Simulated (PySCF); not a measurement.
Geometries of 2 isomers of C2H9FGeSi, from PBE0-D3(BJ)/def2-SVP geometry optimisation, gas phase (PySCF). One conformer each, no zero-point energy, no frequencies.

Question: Which is lower in electronic energy at this level?
A.
```xyz
14
angstrom
C     -1.763    0.953    0.231
Si    -1.251   -0.843   -0.013
Ge     1.016   -0.908   -0.748
C      1.942    0.490    0.310
F      1.438    0.486    1.597
H     -1.067    1.437    0.933
H     -2.780    1.021    0.646
H     -1.742    1.503   -0.722
H     -1.340   -1.594    1.277
H     -2.137   -1.531   -1.005
H      1.688   -2.271   -0.490
H      1.191   -0.562   -2.243
H      1.768    1.483   -0.137
H      3.030    0.322    0.354
```
B.
```xyz
14
angstrom
C      1.663   -0.826   -0.302
C      1.354    0.651   -0.272
F      1.394    1.104    1.041
Ge    -0.449    1.127   -0.957
Si    -2.020    0.360    0.656
H      1.707   -1.190   -1.339
H      0.899   -1.409    0.235
H      2.637   -1.021    0.175
H      2.121    1.212   -0.835
H     -0.533    2.657   -1.116
H     -0.672    0.476   -2.339
H     -1.828    1.097    1.940
H     -3.421    0.569    0.179
H     -1.816   -1.102    0.903
```

Answer: A. That is `C[SiH2][GeH2][CH2]F`, 4.6 kcal/mol below the other.

```json
{"SMILES": "C[SiH2][GeH2][CH2]F", "atoms numbered as above": "[CH3:1][SiH2:2][GeH2:3][CH2:4][F:5]", "E (Eh)": "-2546.89984", "relative (kcal/mol)": "0.0", "relative (kJ/mol)": "0.0", "dipole (D)": "1.39"}
{"SMILES": "C[C@H](F)[GeH2][SiH3]", "atoms numbered as above": "[CH3:1][C@H:2]([F:3])[GeH2:4][SiH3:5]", "E (Eh)": "-2546.89258", "relative (kcal/mol)": "4.6", "relative (kJ/mol)": "19.1", "dipole (D)": "1.60"}
```

As drawn, the lower has an Si–C bond, which the higher lacks.

Of two timed runs behind this (PBE0-D3(BJ)/def2-SVP geometry optimisation; inputs of 14 atoms), the shorter needed 1.9 min of wall time and the longer 2.2 min, on one thread of Arm Neoverse V2. The hosts were shared with other jobs.
